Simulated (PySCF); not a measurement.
The aim was a calculation of C3H8N, doublet, at a GFN2-xTB geometry with PySCF with MP2/STO-3G.

PySCF was given this input:
```python
from pyscf import gto, scf, mp

mol = gto.M(
    atom='''
C    -1.079160    0.804717    0.469369
C    -0.048364   -0.005938   -0.328049
C     1.394288    0.341077    0.076155
N    -0.217119   -1.390650   -0.337606
H    -0.899616    1.871028    0.355662
H    -1.006001    0.550293    1.525219
H    -2.089542    0.583745    0.128694
H    -0.140417    0.303640   -1.393142
H     1.604981    1.388797   -0.120265
H     1.528821    0.142308    1.136300
H     2.086945   -0.280873   -0.482225
H    -1.165927   -1.663528   -0.091855
''',
    basis='sto-3g',
    charge=0,
    spin=1,
    verbose=5,
)

mf = scf.RHF(mol)
mf.kernel()

pt = mp.MP2(mf)
pt.kernel()
print('E(MP2) = %.10f' % pt.e_tot)
```

The log (banner, timings and long lists left out):

```
PySCF version 2.14.0

[INPUT] verbose = 5
[INPUT] max_memory = 4000
[INPUT] num. atoms = 12
[INPUT] num. electrons = 33
[INPUT] charge = 0
[INPUT] spin (= nelec alpha-beta = 2S) = 1
[INPUT] symmetry False subgroup None
[INPUT] Mole.unit = angstrom
[INPUT] Symbol           X                Y                Z      unit          X                Y                Z       unit  Magmom
[...]
[INPUT] ---------------- BASIS SET ----------------
[INPUT] l, kappa, [nprim/nctr], expnt,             c_1 c_2 ...
[INPUT] C
[...]
                                13.045096         0.53532814
                                3.5305122         0.44463454
[...]
                                0.6834831         0.39951283
                                0.2222899         0.70011547
[...]
                                0.6834831         0.60768372
                                0.2222899         0.39195739
[INPUT] H
[...]
                                0.62391373        0.53532814
                                0.1688554         0.44463454
[INPUT] N
[...]
                                18.052312         0.53532814
                                4.8856602         0.44463454
[...]
                                0.8784966         0.39951283
                                0.2857144         0.70011547
[...]
                                0.8784966         0.60768372
                                0.2857144         0.39195739

nuclear repulsion = 127.480251517192
number of shells = 20
number of NR pGTOs = 84
number of NR cGTOs = 28
basis = sto-3g
ecp = {}

******** <class 'pyscf.scf.rohf.ROHF'> ********
method = ROHF
initial guess = minao
damping factor = 0
level_shift factor = 0
DIIS = <class 'pyscf.scf.diis.CDIIS'>
diis_start_cycle = 1
diis_space = 8
diis_damp = 0
SCF conv_tol = 1e-09
SCF conv_tol_grad = None
SCF max_cycles = 50
direct_scf = True
direct_scf_tol = 1e-13
num. doubly occ = 16  num. singly occ = 1
Set gradient conv threshold to 3.16228e-05
E1 = -481.2034327090904  E2 = 182.71224265712175  Ecoul = 208.06762455408656  Exc = -25.355381896964815
init E= -171.010938534776
cond(S) = 12.63843853828476
                  Roothaan           | alpha              | beta
  Highest 2-occ = -0.239857974491023 | -0.239857974491023 | -0.239857974491023
  Lowest 0-occ =    0.48406331218334 |   0.48406331218334 |   0.48406331218334
  1-occ =         -0.126684722112967 | -0.126684722112968 | -0.126684722112968
  Roothaan mo_energy =
[...]
cycle= 8 E= -170.572636911346  delta_E= -5.47e-09  |g|= 1.08e-05  |ddm|= 0.000169
                  Roothaan           | alpha              | beta
  Highest 2-occ = -0.343473721859875 | -0.363698042137543 | -0.323250047105917
  Lowest 0-occ =   0.595113385814131 |  0.585372817424167 |   0.60485385390702
  1-occ =         -0.0382843085896086 |  -0.40187448457977 |  0.325302957585794
  Roothaan mo_energy =
[-15.30487845 -11.08436284 -11.04432578 -11.03651107  -1.1330239
  -0.95525455  -0.90398149  -0.74331232  -0.60628817  -0.58342668
  -0.55362204  -0.51711244  -0.48707397  -0.45706962  -0.4518792
  -0.34347372  -0.03828431   0.59511339   0.60616023   0.62406996
   0.70371575   0.71385098   0.72513141   0.75404987   0.75945949
   0.77463712   0.79596745   0.85676535]
E1 = -483.2927090661466  E2 = 185.23982063744228  Ecoul = 210.39636484682367  Exc = -25.156544209381394
cycle= 9 E= -170.572636911512  delta_E= -1.66e-10  |g|= 3.23e-06  |ddm|= 3.07e-05
                  Roothaan           | alpha              | beta
  Highest 2-occ = -0.343473810301699 | -0.363697845146851 | -0.323249770490535
  Lowest 0-occ =   0.595113312885165 |  0.585372829951184 |  0.604853812208483
  1-occ =         -0.0382843875441187 | -0.401873659623235 |  0.325305003777225
  Roothaan mo_energy =
[-15.30487836 -11.0843632  -11.04432676 -11.03651022  -1.13302396
  -0.9552546   -0.90398144  -0.74331249  -0.60628809  -0.58342659
  -0.55362228  -0.51711233  -0.48707381  -0.45706983  -0.45187923
  -0.34347381  -0.03828439   0.59511331   0.60616008   0.62406989
   0.70371572   0.71385105   0.72513142   0.75404988   0.7594596
   0.77463699   0.79596731   0.85676529]
E1 = -483.2927089684282  E2 = 185.2398205396854  Ecoul = 210.39636466174065  Exc = -25.156544122055237
Extra cycle  E= -170.57263691155  delta_E= -3.85e-11  |g|= 2.15e-06  |ddm|= 1.25e-05
converged SCF energy = -170.57263691155

WARN: RMP2 method does not support ROHF method. ROHF object is converted to UHF object and UMP2 method is called.

Converting <class 'pyscf.scf.rohf.ROHF'> to UHF

******** <class 'pyscf.mp.ump2.UMP2'> ********
nocc = (np.int64(17), np.int64(16)), nmo = (28, 28)
transform (ia|jb) incore
E(UMP2) = -170.755433375097  E_corr = -0.182796463546351
E(SCS-UMP2) = -170.775622940191  E_corr = -0.202986028640201
E_corr(same-spin) = -0.0188881472485625
E_corr(oppo-spin) = -0.163908316297789
E(MP2) = -170.7554333751
```

Diagnose this run.

A restricted method was typed for an open shell. The run ends without an error, but with the result of another method (restricted open-shell): -170.75543 Eh against -170.75788 Eh for the correct input (1.54 kcal/mol). Signs: <S^2> 0.75 in place of 0.76; MP2 correlation energy -0.1828 Eh in place of -0.1825 Eh. Mend: use the unrestricted one.
```diff
-mf = scf.RHF(mol)
+mf = scf.UHF(mol)
 mf.kernel()
```
